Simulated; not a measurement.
Values are calculated unless marked as measured or tabulated.
As2+, configuration [Ar] 3d10 4s2 4p1 (the NIST ground configuration).

Level of theory: Dirac Kohn-Sham, PBE, spin-unpolarised, spherical densities, finite nucleus; open shells fill j = l - 1/2 first; Fermi nuclear charge, rms radius 4.0968 fm (a radial shooting solver on a logarithmic mesh with Libxc functionals).

Energy parts (eV):
part                       energy
total                  -61495.769
kinetic                 62884.487
electron-nucleus      -147795.915
Hartree                 25677.949
exchange-correlation    -2262.290

Orbitals (lengths in bohr, moments of r in powers of bohr; r(max) is where P^2 peaks):
| orbital | occ. | eigenvalue (eV) | <r^4> | <r> | r(max) |
|---|---|---|---|---|---|
| 1s1/2 | 2 | -11737.26 | 0.00001999 | 0.04550 | 0.02973 |
| 2s1/2 | 2 | -1507.465 | 0.004067 | 0.2025 | 0.1701 |
| 2p1/2 | 2 | -1349.104 | 0.002836 | 0.1746 | 0.1342 |
| 2p3/2 | 4 | -1312.537 | 0.003041 | 0.1783 | 0.1373 |
| 3s1/2 | 2 | -211.4979 | 0.2730 | 0.5981 | 0.5218 |
| 3p1/2 | 2 | -158.2845 | 0.3291 | 0.6098 | 0.5154 |
| 3p3/2 | 4 | -153.2596 | 0.3523 | 0.6204 | 0.5239 |
| 3d3/2 | 4 | -62.2710 | 0.7502 | 0.6726 | 0.4752 |
| 3d5/2 | 6 | -61.5398 | 0.7714 | 0.6772 | 0.4780 |
| 4s1/2 | 2 | -33.3878 | 21.52 | 1.809 | 1.567 |
| 4p1/2 | 1 | -22.8909 | 43.29 | 2.127 | 1.805 |
| 4p3/2 | 0 | -22.4904 | 45.68 | 2.157 | 1.833 |

The highest occupied level is 4p1/2 at -22.891 eV. For comparison, the ionisation energy in NIST's Atomic Spectra Database is 28.35 eV (measured). In exact Kohn-Sham theory the highest level is minus the ionisation energy, but local and semilocal functionals leave it too shallow, through self-interaction and a potential that decays too fast; potentials with the right tail come closer. The electron density at the nucleus is 3.557e+04 e/bohr^3.

Beside tabulated values, note that spin-unpolarised runs miss the spin-polarisation part of the exchange energy of open shells.

Cost: the calculation behind this took 0.1 s (wall time) on one thread (processor not recorded).
